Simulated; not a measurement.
Total energies of `CN(C)C#CC#CC#CC#CC#CC#CC#CC#N` from the program at PBE0-D4/def2-TZVP, gas phase (1 Eh = 27.2114 eV = 2625.5 kJ/mol). The reference geometry is relaxed at PBE-D4/def2-SVP.

```csv
state,geometry,energy (Eh)
charge 0 singlet,reference,-759.85723
charge 1 doublet,reference,-759.59924
charge -1 doublet,reference,-759.95311
free C atom (triplet),–,-37.80537
free N atom (quartet),–,-54.54382
free H atom (doublet),–,-0.50104
```

Single mean-field runs in def2-TZVP are fitted with def2-universal-jkfit.

**Question.** Work out the vertical ionisation energy to the doublet.

**Answer.** E(charge 1 doublet) − E(charge 0 singlet) = -759.59924 − (-759.85723) = 0.25799 Eh = 7.02 eV. For comparison, −ε of the highest occupied level is 6.00 eV at this level, 1.02 eV less.

**Question.** Work out the vertical electron affinity, to the doublet.

**Answer.** E(charge 0 singlet) − E(charge -1 doublet) = -759.85723 − (-759.95311) = 0.09588 Eh = 2.61 eV. The basis lacks diffuse functions, which makes affinities too small.

**Question.** Give the fundamental gap IE − EA, the Mulliken electronegativity (IE + EA)/2 and the hardness (IE − EA)/2.

**Answer.** From the values in Eh: IE − EA = 0.25799 − 0.09588 = 0.16211 Eh = 4.41 eV; (IE + EA)/2 = 4.81 eV; (IE − EA)/2 = 2.21 eV. The HOMO–LUMO gap of the same run is 2.38 eV, 2.03 eV smaller than the fundamental gap.

**Question.** What is the binding energy per atom against free atoms?

**Answer.** Atoms: 17 × (-37.80537) + 2 × (-54.54382) + 6 × (-0.50104) = -754.78517 Eh. Binding: -754.78517 − (-759.85723) = 5.07206 Eh = 138.02 eV, or 5.52 eV for each of 25 atoms (no zero-point energy, no counterpoise term).

At PBE0-D4/def2-TZVP the charge 1 doublet is spin-contaminated (final ⟨S²⟩ up to 1.00, 0.75 for a pure state).

Time and hardware: 3 timed runs behind this (PBE0-D4/def2-TZVP single point; inputs of 25 atoms) took 17 to 81 s of wall time each, on 8 threads of Arm Neoverse V1. Launch command: `dft run in.yaml --threads 8 --pin off --events-out ev --progress --plain --max-ram 19148MiB`. The hosts were shared with other jobs. The program was a development build.
